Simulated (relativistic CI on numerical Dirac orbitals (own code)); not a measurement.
# Electric-dipole lines of Md44+

These numbers are calculated, not measured: Dirac-Coulomb-Breit CI, separate exchange-only KLI orbitals for each configuration, QED by a radiative potential, unscaled Slater integrals (own radial code, finite nucleus).

Configurations in the expansion (outside the closed core [Ar] 3d10): 4s²4p⁶4d¹⁰4f¹¹, 4s²4p⁶4d⁹4f¹², 4s²4p⁶4d¹⁰4f¹⁰5s, 4s²4p⁶4d⁸4f¹³, 4s²4p⁶4d¹⁰4f⁹5s², 4s²4p⁶4d¹⁰4f¹⁰5p, 4s²4p⁵4d¹⁰4f¹², 4s²4p⁶4d¹⁰4f¹⁰5d, 4s²4p⁴4d¹⁰4f¹³, 4s4p⁶4d¹⁰4f¹², 4s²4p⁵4d⁹4f¹³, 4p⁶4d¹⁰4f¹³, 4s4p⁶4d⁹4f¹³, 4s4p⁶4d¹⁰4f¹¹5s, 4s4p⁵4d¹⁰4f¹³, 4p⁶4d¹⁰4f¹²5s. Levels of other configurations are missing.

```tsv
λ vac (nm)	Lower	Upper	A (s⁻¹)	gf	Branching (%)
3.0858	4s²4p⁶4d¹⁰4f¹¹ ²G°9/2 [2]	4s²4p⁶4d¹⁰4f¹⁰5s ²G7/2 [200]	1.05e+07	1.19e-05	53.8
3.0986	4s²4p⁶4d¹⁰4f¹¹ ²G°9/2 [2]	4s²4p⁶4d¹⁰4f¹⁰5s ²G7/2 [195]	4.06e+07	4.67e-05	63.8
3.1045	4s²4p⁶4d¹⁰4f¹¹ ⁴I°15/2 [1]	4s²4p⁶4d¹⁰4f¹⁰5s ⁴I15/2 [180]	1.54e+08	3.55e-04	93.7
3.1063	4s²4p⁶4d¹⁰4f¹¹ ²G°9/2 [2]	4s²4p⁶4d¹⁰4f¹⁰5s ²I11/2 [193]	1.31e+07	2.28e-05	51.0
3.1090	4s²4p⁶4d¹⁰4f¹¹ ²G°9/2 [2]	4s²4p⁶4d¹⁰4f¹⁰5s ²I11/2 [191]	4.65e+07	8.08e-05	66.4
3.1157	4s²4p⁶4d¹⁰4f¹¹ ²G°9/2 [2]	4s²4p⁶4d¹⁰4f¹⁰5s ²I11/2 [187]	1.18e+07	2.07e-05	50.4
3.1223	4s²4p⁶4d¹⁰4f¹¹ ²H°11/2 [3]	4s²4p⁶4d¹⁰4f¹⁰5s ²I11/2 [193]	1.10e+06	1.93e-06	4.3
3.1230	4s²4p⁶4d¹⁰4f¹¹ ²P°3/2 [4]	4s²4p⁶4d¹⁰4f¹⁰5s ⁴G5/2 [196]	7.68e+07	6.73e-05	80.2
3.1251	4s²4p⁶4d¹⁰4f¹¹ ²H°11/2 [3]	4s²4p⁶4d¹⁰4f¹⁰5s ²I11/2 [191]	1.34e+07	2.35e-05	19.1
3.1265	4s²4p⁶4d¹⁰4f¹¹ ²P°3/2 [4]	4s²4p⁶4d¹⁰4f¹⁰5s ⁴D1/2 [194]	9.53e+06	2.79e-06	84.9
3.1271	4s²4p⁶4d¹⁰4f¹¹ ²H°11/2 [3]	4s²4p⁶4d¹⁰4f¹⁰5s ²I13/2 [190]	3.58e+06	7.34e-06	5.1
3.1442	4s²4p⁶4d¹⁰4f¹¹ ²G°9/2 [2]	4s²4p⁶4d¹⁰4f¹⁰5s ⁴G11/2 [179]	9.48e+07	1.69e-04	73.3
3.1528	4s²4p⁶4d¹⁰4f¹¹ ²P°3/2 [4]	4s²4p⁶4d¹⁰4f¹⁰5s ²S1/2 [183]	6.76e+07	2.01e-05	87.0
3.1598	4s²4p⁶4d¹⁰4f¹¹ ²D°5/2 [5]	4s²4p⁶4d¹⁰4f¹⁰5s ²G7/2 [200]	2.03e+06	2.44e-06	10.5
3.1606	4s²4p⁶4d¹⁰4f¹¹ ²H°11/2 [3]	4s²4p⁶4d¹⁰4f¹⁰5s ⁴G11/2 [179]	1.21e+07	2.18e-05	9.4
3.1627	4s²4p⁶4d¹⁰4f¹¹ ²G°9/2 [2]	4s²4p⁶4d¹⁰4f¹⁰5s ⁴K11/2 [175]	1.70e+06	3.05e-06	11.1
3.1722	4s²4p⁶4d¹⁰4f¹¹ ²D°5/2 [5]	4s²4p⁶4d¹⁰4f¹⁰5s ²G7/2 [198]	2.23e+06	2.69e-06	27.1
3.1729	4s²4p⁶4d¹⁰4f¹¹ ²D°5/2 [5]	4s²4p⁶4d¹⁰4f¹⁰5s ⁴G5/2 [196]	5.91e+06	5.35e-06	6.2
3.1794	4s²4p⁶4d¹⁰4f¹¹ ²H°11/2 [3]	4s²4p⁶4d¹⁰4f¹⁰5s ⁴K11/2 [175]	9.23e+06	1.68e-05	60.4
3.2035	4s²4p⁶4d¹⁰4f¹¹ ²H°11/2 [3]	4s²4p⁶4d¹⁰4f¹⁰5s ⁴H11/2 [165]	8.15e+06	1.50e-05	60.4
3.2066	4s²4p⁶4d¹⁰4f¹¹ ²P°3/2 [4]	4s²4p⁶4d¹⁰4f¹⁰5s ⁴P5/2 [167]	7.43e+06	6.88e-06	47.0
3.2461	4s²4p⁶4d¹⁰4f¹¹ ²H°11/2 [3]	4s²4p⁶4d¹⁰4f¹⁰5s ²H11/2 [142]	2.30e+06	4.36e-06	63.0
3.2762	4s²4p⁶4d¹⁰4f¹¹ ²F°7/2 [6]	4s²4p⁶4d¹⁰4f¹⁰5s ⁴F7/2 [171]	5.23e+06	6.73e-06	26.8
3.3070	4s²4p⁶4d¹⁰4f¹¹ ²H°9/2 [8]	4s²4p⁶4d¹⁰4f¹⁰5s ⁴G11/2 [179]	1.00e+07	1.98e-05	7.8
3.3484	4s²4p⁶4d¹⁰4f¹¹ ²I°11/2 [17]	4s²4p⁶4d¹⁰4f¹⁰5s ²I11/2 [191]	3.22e+06	6.49e-06	4.6
3.3510	4s²4p⁶4d¹⁰4f¹¹ ⁴G°9/2 [13]	4s²4p⁶4d¹⁰4f¹⁰5s ⁴G11/2 [179]	2.76e+06	5.57e-06	2.1
3.3518	4s²4p⁶4d¹⁰4f¹¹ ²F°7/2 [6]	4s²4p⁶4d¹⁰4f¹⁰5s ⁴F9/2 [137]	2.07e+06	3.48e-06	23.0
3.3522	4s²4p⁶4d¹⁰4f¹¹ ²K°15/2 [12]	4s²4p⁶4d¹⁰4f¹⁰5s ²L15/2 [176]	1.91e+06	5.14e-06	32.6
3.3893	4s²4p⁶4d¹⁰4f¹¹ ²I°11/2 [17]	4s²4p⁶4d¹⁰4f¹⁰5s ⁴G11/2 [179]	3.60e+06	7.45e-06	2.8
3.3973	4s²4p⁶4d¹⁰4f¹¹ ²F°7/2 [6]	4s²4p⁶4d¹⁰4f¹⁰5s ⁶I9/2 [114]	1.43e+06	2.48e-06	40.8
```

Terms are leading LS components. Brackets give the number of a level in order of energy, since labels repeat. The list gives strong lines, with weight on those to low levels, without lines whose two gauges differ by over a factor of 2.5, among the lowest 200 of 2710 levels, so that lines to higher ones, which can be the strongest, are missing. Levels whose partners in the same complex of configurations lie outside the list can be far off, and so can their lines. Rates are taken at the computed energies, electric ones in the length gauge.

At this charge energies of transitions that change n are usually good to better than 1 %, and those within a shell (Δn = 0) to a few per cent.

LS names give the leading component of a level, which can be under half, so a name can repeat, a term be missing and a line seem to break the LS rules.

Run time: the run behind this needed 3.4 s of wall time on one thread (processor not recorded).
